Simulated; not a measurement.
**Abstraction of F: C2H7FSi + C3H6F → C2H7Si + C3H6F2**

Species: C2H7FSi `CC[SiH2]F`, singlet; C3H6F `C[CH]CF`, doublet; C2H7Si `CC[SiH2]`, doublet; C3H6F2 `CC(F)CF`, singlet. A radical takes F: the energy is the difference in strength between the Si–F bond broken and the C–F bond made.

Shapes, held fixed at every level: PBE0-D4/def2-TZVP. Flexible molecules stand in one conformer, not always the lowest. Programs: an electronic-structure code. The zero-point and thermal change to 298 K, harmonic and unscaled (PBE0-D4/def2-TZVP), is +4.9 kJ/mol.

Q: Estimate ΔH(298 K) of this reaction.

A: MP2/def2-TZVPP gives ΔH(298 K) = +166.8 kJ/mol; the levels span +151.7 to +180.9. The median of the levels is +167.2. No measured value is set beside it here. Open shells run unrestricted unless RO is named.

```
              level                    kind  ΔH(298 K) (kJ/mol)
        HF/def2-SVP            Hartree–Fock              +170.1
  PBE-D4/def2-TZVPP                     GGA              +151.7
B3LYP-D4/def2-TZVPP           global hybrid              +170.9
BHLYP-D4/def2-TZVPP           global hybrid              +180.9
 PBE0-D4/def2-TZVPP           global hybrid              +159.0
 wB97X-V/def2-TZVPP  range-separated hybrid              +167.2
     MP2/def2-TZVPP     perturbation theory              +166.8
```

Timing: 32 timed runs behind this (inputs of 10 to 11 atoms) took 1.2 s to 1.8 min of wall time each (median 4 s), on 2 to 4 threads of AMD EPYC 7R13 (where recorded), plus one NVIDIA H100 GPU for 2 of the runs. Some hosts and some GPUs were shared, so the times are rough. The program was a development build.
